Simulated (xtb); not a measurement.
HfO$_{2}$, triplet, geometry from GFN2-xTB (such geometries of metal compounds can be far from the true shape) (an excited state: the molecule's ground state is a closed-shell singlet).

Input for xtb:
```
$ xtb mol.xyz --gfn 2 --uhf 2 --ohess --json

# file mol.xyz
3

Hf     0.04722398    -0.00054983     0.05578566
O      1.10121645     0.29859966    -1.36021799
O     -1.52623229    -0.29365116     0.85814707
```

Q: What is the computed harmonic frequencies (imaginary ones negative) (xtb 6.7.1 with GFN2-xTB)?

A: 83, 636, 680 cm⁻¹

Q: Estimate the total energy at the end of the optimisation that GFN2-xTB returns for this input.

A: -9.444181 Ha

Q: Predict the dipole moment from GFN2-xTB.

A: 2.29 D
